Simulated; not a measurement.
Reactions of BFGeH4 (`[BH2][GeH2][F]`).

Program: an electronic-structure code. Geometries: PBE0-D4/def2-TZVP. ΔE: electronic, gas phase. CBS: MP2 limit from def2 TZ/QZ plus the TZ coupled-cluster correction, frozen cores. This one scheme is used for every species, atoms too. Functionals use def2-TZVPP. B3LYP here is the variant with VWN-RPA as its local correlation; programs differ in this. Open shells (•) are unrestricted, without spin–orbit coupling. Spin–orbit coupling would lower the free atoms: a little for B, F; clearly for Ge. For Br, Ge outer-core shells are correlated without core-valence functions, so the limit isn't a true one: a few kJ/mol of doubt a bond, and 10 to 20 or more in all where bonds break to atoms. Scalar relativity is left out up to krypton. Each species was taken in one conformer, which may not be the lowest.

```json
{"reaction": "`[BH2][GeH2][F]` + HBr → `[F][GeH2][Br]` + BH₃", "B3LYP-D4 (eV)": "-0.94", "CCSD/CBS(def2) (eV)": "-0.91", "PBE0-D4 (eV)": "-0.90", "CCSD(T)/CBS(def2) (eV)": "-0.90"}
{"reaction": "`[BH2][GeH2][F]` + HCl → `[BH2][GeH2][Cl]` + H–F", "B3LYP-D4 (eV)": "-0.16", "CCSD/CBS(def2) (eV)": "-0.22", "PBE0-D4 (eV)": "-0.25", "CCSD(T)/CBS(def2) (eV)": "-0.23"}
{"reaction": "`[BH2][GeH2][F]` → B• + F• + Ge• + 4 H•", "B3LYP-D4 (eV)": "21.77", "CCSD/CBS(def2) (eV)": "21.62", "PBE0-D4 (eV)": "21.57", "CCSD(T)/CBS(def2) (eV)": "21.84"}
{"reaction": "`[BH2][GeH2][F]` + `CCN` → `BNCC` + `[F][GeH3]`", "B3LYP-D4 (eV)": "-1.80", "CCSD/CBS(def2) (eV)": "-1.70", "PBE0-D4 (eV)": "-1.75", "CCSD(T)/CBS(def2) (eV)": "-1.73"}
{"reaction": "`[BH2][GeH2][F]` + `O[SiH2]F` → `[BH2][GeH2][O][SiH2]F` + H–F", "B3LYP-D4 (eV)": "0.24", "CCSD/CBS(def2) (eV)": "0.16", "PBE0-D4 (eV)": "0.22", "CCSD(T)/CBS(def2) (eV)": "0.15"}
{"reaction": "`[BH2][GeH2][F]` → BH₃ + `[F][GeH]`", "B3LYP-D4 (eV)": "0.93", "CCSD/CBS(def2) (eV)": "1.11", "PBE0-D4 (eV)": "1.23", "CCSD(T)/CBS(def2) (eV)": "1.13"}
{"reaction": "`[BH2][GeH2][F]` + `O[SiH](O)F` → `BO[SiH](O)F` + `[F][GeH3]`", "B3LYP-D4 (eV)": "-1.51", "CCSD/CBS(def2) (eV)": "-1.44", "PBE0-D4 (eV)": "-1.42", "CCSD(T)/CBS(def2) (eV)": "-1.44"}
{"reaction": "`[BH2][GeH2][F]` + `BO` → `B[O][GeH2][F]` + BH₃", "B3LYP-D4 (eV)": "-0.44", "CCSD/CBS(def2) (eV)": "-0.44", "PBE0-D4 (eV)": "-0.33", "CCSD(T)/CBS(def2) (eV)": "-0.44"}
{"reaction": "`[BH2][GeH2][F]` + H₂O → `[BH2][GeH2][OH]` + H–F", "B3LYP-D4 (eV)": "0.40", "CCSD/CBS(def2) (eV)": "0.36", "PBE0-D4 (eV)": "0.37", "CCSD(T)/CBS(def2) (eV)": "0.35"}
{"reaction": "`[BH2][GeH2][F]` + `OC(F)(F)F` → `[F][GeH2][O]C(F)(F)F` + BH₃", "B3LYP-D4 (eV)": "-0.51", "CCSD/CBS(def2) (eV)": "-0.47", "PBE0-D4 (eV)": "-0.37", "CCSD(T)/CBS(def2) (eV)": "-0.48"}
```

Largest T1 diagnostic: 0.014, for `[F][GeH]`.

Wall times of runs on species here (2 to 12 atoms): PBE0-D4/def2-TZVPP single point (21 runs), 0.15 to 9 s each on 2 to 4 threads; B3LYP-D4/def2-TZVPP single point (21 runs), 0.25 to 14 s each on 2 to 4 threads; PBE0-D4/def2-TZVP relaxation (21 runs), 0.65 to 66 s each on 2 to 4 threads, plus one NVIDIA H100 GPU for one of the runs; CCSD(T)/def2-TZVPP single point (21 runs), 0.25 s to 6.8 min each on 2 to 4 threads, plus one NVIDIA H100 GPU for 2 of the runs; PBE0-D4/def2-TZVP vibrational analysis (19 runs), 0.8 s to 2.9 min each on 2 threads. They ran on various AMD EPYC and Arm Neoverse processors (where recorded). Some hosts and some GPUs were shared, and the program was a development build.
